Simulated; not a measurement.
Input (RI-MP2/aug-cc-pV(Q+d)Z):
A basis named .json is the Basis Set Exchange file of that set.

Input:
```yaml
crystal:
  periodic: [false, false, false]
  atoms:
    - {symbol: O, position_ang: [-0.00000000, -0.00000000, -1.51012766]}
    - {symbol: Si, position_ang: [0.00000000, 0.00000000, 0.00000000]}
    - {symbol: O, position_ang: [0.00000000, 0.00000000, 1.51012766]}
basis:
  gaussian:
    orbitals: aug-cc-pV_Q+d_Z.json
    fitting: {mean_field: def2-universal-jkfit, correlation: aug-cc-pVQZ-RIFIT.json}
magnetization: {spin_polarized: true, initial_magnetization: 2}
correlation: {method: mp2, electrons: outside_noble_gas}
```

Output:

```
Functional definition: HF
integrals: 0.21 GiB planned
282 factors; integrals over basis functions are off by at most 1.2e0 eV
530 factors; integrals over basis functions are off by at most 6.2e-1 eV
mean field: 0.68 GiB planned
mean field evaluation 1: about -11931.5184 eV, gradient 2.8e1 eV
mean field evaluation 2: about -11933.4278 eV, gradient 2.1e1 eV
mean field evaluation 4: about -11935.0811 eV, gradient 1.3e0 eV
mean field evaluation 8: about -11935.1355 eV, gradient 6.8e-2 eV
mean field evaluation 16: about -11935.1356 eV, gradient 2.4e-5 eV
mean field evaluation 32: about -11935.2715 eV, gradient 2.7e-1 eV
mean field evaluation 64: about -11931.4953 eV, gradient 7.6e0 eV
mean field evaluation 96: about -11935.0812 eV, gradient 1.3e0 eV
mean field -11935.64235842 eV, -438.6267664030 hartree, gradient 2.2e-6 eV, S^2 2.061857; 13 other end points of the search recorded, 0 dependent functions left out
7 core orbitals not correlated
reference -11935.64235842 eV, -438.6267664030 hartree; 9, 7 occupied and 233, 235 virtual orbitals, 530 factors
second order -15.57392031 eV of doubles, -0.00000000 eV of singles
Total energy: -11951.21627873 eV, -439.1990974179 hartree
```

This state (charge 0, triplet) is run at the relaxed geometry of the species with charge 0 and multiplicity 1, and is a spin state other than that species' own.
